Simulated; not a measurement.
Reactions of `[CH3][SnH]1[CH2][O]1`.

Computed with an electronic-structure code on PBE0-D4/def2-TZVP structures; ΔE is electronic, products minus reactants. CBS: MP2 limit from def2 TZ/QZ plus the TZ coupled-cluster correction, frozen cores. This one scheme is used for every species, atoms too. No spin–orbit coupling; open shells (•) take unrestricted orbitals. Spin–orbit coupling would lower the free atoms: a little for C, O; strongly for Sn. Elements past krypton have def2 core potentials. For Br, Sn, Ti outer-core shells are correlated without core-valence functions, so the limit isn't a true one: a few kJ/mol of doubt a bond, and 10 to 20 or more in all where bonds break to atoms. Scalar relativity is left out up to krypton. One conformer a species, not always the lowest.

(1) Order these by ΔE at CCSD(T)/CBS, lowest first. (An estimate is asked.)
A. `[CH3][SnH]1[CH2][O]1` → `C[O][Sn][CH3]`
B. `[CH3][SnH]1[CH2][O]1` → `C[CH2][Sn][OH]`
C. `[CH3][SnH]1[CH2][O]1` → `[CH2]1[O][SnH2]1` + `[CH2]` (triplet)
D. `[CH3][SnH]1[CH2][O]1` + `[OH][Ti]([SH])([Cl])[Cl]` → `C[S][Ti]([OH])([Cl])[Cl]` + `[CH2]1[O][SnH2]1`
E. `[CH3][SnH]1[CH2][O]1` + H₂ → `[CH2]1[O][SnH2]1` + CH₄
F. `[CH3][SnH]1[CH2][O]1` + `[NH2][AlH][Br]` → `[CH2]1[O][SnH2]1` + `[CH3][Al]([NH2])[Br]`
G. `[CH3][SnH]1[CH2][O]1` → 2 C• + 6 H• + O• + Sn•
H. `[CH3][SnH]1[CH2][O]1` + H₂S → CH₃SH + `[CH2]1[O][SnH2]1`

Largest T1 diagnostic: 0.026, for `[OH][Ti]([SH])([Cl])[Cl]`, so its coupled-cluster energy is less sure.

Answers

(1) B (-2.10 eV), A (-1.62 eV), E (-0.31 eV), F (-0.10 eV), D (+0.44 eV), H (+0.53 eV), C (+4.90 eV), G (+35.36 eV).

Wall-clock times of runs on species here (2 to 10 atoms): PBE0-D4/def2-TZVP relaxation (13 runs), 0.15 to 54 s each on 2 to 4 threads, plus one NVIDIA H100 GPU for 3 of the runs; PBE0-D4/def2-TZVP vibrational analysis (11 runs), 0.15 s to 2.1 min each on 2 to 4 threads, plus one NVIDIA H100 GPU for 2 of the runs. They ran on various AMD EPYC, Arm Neoverse and Intel Xeon processors (where recorded). Some hosts and some GPUs were shared, so the times are rough. The program was a development build.
